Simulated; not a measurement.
# Nudged elastic band run: B9CN9O

input.yaml

```yaml
crystal:
  lattice:
    - [7.53, 0.0, 0.0]
    - [-3.765, 6.521171, 0.0]
    - [0.0, 0.0, 13.0]
  atoms:
    - { symbol: B, position: [-0.00263725, -0.00035304, 0.06329058] }
    - { symbol: "N", position: [0.21955827, 0.11075319, 0.06324051] }
    - { symbol: B, position: [-0.00267183, 0.33299692, 0.06332987] }
    - { symbol: "N", position: [0.2195549, 0.44408409, 0.06322083] }
    - { symbol: B, position: [-0.00269173, 0.66627732, 0.06334647] }
    - { symbol: "N", position: [0.21955197, 0.77741975, 0.06329971] }
    - { symbol: B, position: [0.330732, -0.00030009, 0.0632275] }
    - { symbol: "N", position: [0.55288811, 0.11073969, 0.06307102] }
    - { symbol: B, position: [0.33076534, 0.33300426, 0.06310464] }
    - { symbol: "N", position: [0.55288053, 0.44410341, 0.06274216] }
    - { symbol: B, position: [0.33067012, 0.66630528, 0.06318045] }
    - { symbol: "N", position: [0.55288853, 0.77742101, 0.06314284] }
    - { symbol: B, position: [0.66395539, -0.00033376, 0.06318581] }
    - { symbol: "N", position: [0.88622134, 0.11075442, 0.06334596] }
    - { symbol: B, position: [0.66391689, 0.33297056, 0.06349606] }
    - { symbol: "N", position: [0.88621749, 0.44408051, 0.06345977] }
    - { symbol: B, position: [0.66394841, 0.6662074, 0.06308092] }
    - { symbol: "N", position: [0.88622194, 0.77741664, 0.06331011] }
    - { symbol: C, position: [0.66403406, 0.33312554, 0.33051617] }
    - { symbol: O, position: [0.72273342, 0.33898337, 0.41140904] }
basis:
  ecutwfc: 420.0
kpoints:
  mp_grid: { grid: [2, 2, 1] }
hamiltonian:
  xc: pbesol
scf:
  occupations: { method: gaussian, width: 0.02 }
  lower_state_search: "off"
  max_iter: 70
neb:
  images: 3
  f_tol: 0.05
  max_iterations: 15
  order_check: false
  max_displacement: 1.0
  optimiser: fire
  final_atoms:
    - { symbol: B, position: [0.00059682, 0.00770765, 0.06207116] }
    - { symbol: "N", position: [0.22287962, 0.11884496, 0.06206755] }
    - { symbol: B, position: [0.00059078, 0.34108119, 0.06185131] }
    - { symbol: "N", position: [0.222867, 0.45217186, 0.06187367] }
    - { symbol: B, position: [0.00059738, 0.67430457, 0.06187616] }
    - { symbol: "N", position: [0.22286836, 0.78550202, 0.0619342] }
    - { symbol: B, position: [0.33396107, 0.00768526, 0.06199919] }
    - { symbol: "N", position: [0.55619218, 0.11884054, 0.06213394] }
    - { symbol: B, position: [0.33392083, 0.34106503, 0.06191913] }
    - { symbol: "N", position: [0.55618104, 0.45216428, 0.06207275] }
    - { symbol: B, position: [0.33396346, 0.67438827, 0.06196126] }
    - { symbol: "N", position: [0.55621353, 0.78551233, 0.06211041] }
    - { symbol: B, position: [0.66736334, 0.00775158, 0.06211522] }
    - { symbol: "N", position: [0.88953607, 0.11883318, 0.06200064] }
    - { symbol: B, position: [0.66749648, 0.34112937, 0.06213095] }
    - { symbol: "N", position: [0.88957766, 0.45218743, 0.06147356] }
    - { symbol: B, position: [0.6673676, 0.67444723, 0.06206101] }
    - { symbol: "N", position: [0.88953394, 0.78550239, 0.06202801] }
    - { symbol: C, position: [0.58971166, 0.32828287, 0.31151286] }
    - { symbol: O, position: [0.43561838, 0.27333907, 0.34973017] }
```

Run as:

```bash
$ dft run input.yaml --threads 1 --pin off --max-ram 3072MiB --backend cpu --events-out ev --progress --plain --runs-dir out
```

Output, in part (warnings, iteration lines):

```
NEB end point (image 0): max|allowed force component| = 9.977e-3 eV/Å (the criterion of neb.relax_end_points is 1.000e-2)
NEB end point (image 4): max|allowed force component| = 1.511e-3 eV/Å (the criterion of neb.relax_end_points is 1.000e-2)
NEB iter   1: max|band force component| = 1.034e2 eV/Å  barrier→ = 11.4947 eV  barrier← = 11.5015 eV  Δτ_max = 1.0000 Å  (38 SCF iters)
NEB iter   2: max|band force component| = 8.279e0 eV/Å  barrier→ = 12.6929 eV  barrier← = 12.6998 eV  Δτ_max = 0.0318 Å  (52 SCF iters)
NEB iter   3: max|band force component| = 8.566e0 eV/Å  barrier→ = 12.6525 eV  barrier← = 12.6594 eV  Δτ_max = 0.0647 Å  (24 SCF iters)
NEB iter   4: max|band force component| = 8.941e0 eV/Å  barrier→ = 12.5705 eV  barrier← = 12.5773 eV  Δτ_max = 0.0989 Å  (29 SCF iters)
NEB iter   5: max|band force component| = 8.788e0 eV/Å  barrier→ = 12.4399 eV  barrier← = 12.4468 eV  Δτ_max = 0.1328 Å  (28 SCF iters)
NEB iter   6: max|band force component| = 6.876e0 eV/Å  barrier→ = 12.2413 eV  barrier← = 12.2482 eV  Δτ_max = 0.1596 Å  (30 SCF iters)
NEB iter   7: max|band force component| = 3.357e0 eV/Å  barrier→ = 11.9311 eV  barrier← = 11.9379 eV  Δτ_max = 0.1651 Å  (27 SCF iters)
NEB iter   8: max|band force component| = 4.158e0 eV/Å  barrier→ = 11.3948 eV  barrier← = 11.4017 eV  Δτ_max = 0.0160 Å  (29 SCF iters)
NEB iter   9: max|band force component| = 4.340e0 eV/Å  barrier→ = 11.2592 eV  barrier← = 11.2660 eV  Δτ_max = 0.0328 Å  (22 SCF iters)
NEB iter  10: max|band force component| = 4.738e0 eV/Å  barrier→ = 10.9604 eV  barrier← = 10.9673 eV  Δτ_max = 0.0515 Å  (22 SCF iters)
NEB iter  11: max|band force component| = 5.429e0 eV/Å  barrier→ = 10.4307 eV  barrier← = 10.4376 eV  Δτ_max = 0.0731 Å  (26 SCF iters)
NEB iter  12: max|band force component| = 6.577e0 eV/Å  barrier→ = 9.5337 eV  barrier← = 9.5405 eV  Δτ_max = 0.0991 Å  (24 SCF iters)
NEB iter  13: max|band force component| = 8.555e0 eV/Å  barrier→ = 8.0051 eV  barrier← = 8.0120 eV  Δτ_max = 0.1316 Å  (24 SCF iters)
NEB iter  14: max|band force component| = 1.157e1 eV/Å  barrier→ = 5.3483 eV  barrier← = 5.3552 eV  Δτ_max = 0.1950 Å  (22 SCF iters)
NEB iter  15: max|band force component| = 3.389e1 eV/Å  barrier→ = 2.1429 eV  barrier← = 2.1498 eV  Δτ_max = 0.1508 Å  (23 SCF iters)
Error: NEB band did not converge after 15 iterations: max|band force component| = 3.39e1 eV/Å (threshold 5.0e-2); raise `neb.max_iterations` in a new run, which can start from the last band evaluated (`neb.initial_path`, with `crystal.atoms` and `neb.final_atoms` set to its first and last images), …
```

The run ended unconverged. The band didn't meet its force threshold, so its energies are provisional: the largest band force was still 33.89 eV/Å, and over the last iterations the top moved between 2.14 and 8.01 eV. Limits of this set-up: slab without dipole correction, no dispersion correction for a molecule that may bind weakly.

Final band:

```csv
image,path coordinate (Å),energy (eV)
0,0.00,0.00
1,1.01,2.14
2,1.24,0.72
3,1.45,1.88
4,2.46,-0.01
```

Time of the run: 8.8 min on 1 thread of Intel(R) Xeon(R) Platinum 8259CL CPU @ 2.50GHz (Skylake/Cascade Lake), with other jobs on the host, peak memory 1.1 GiB.
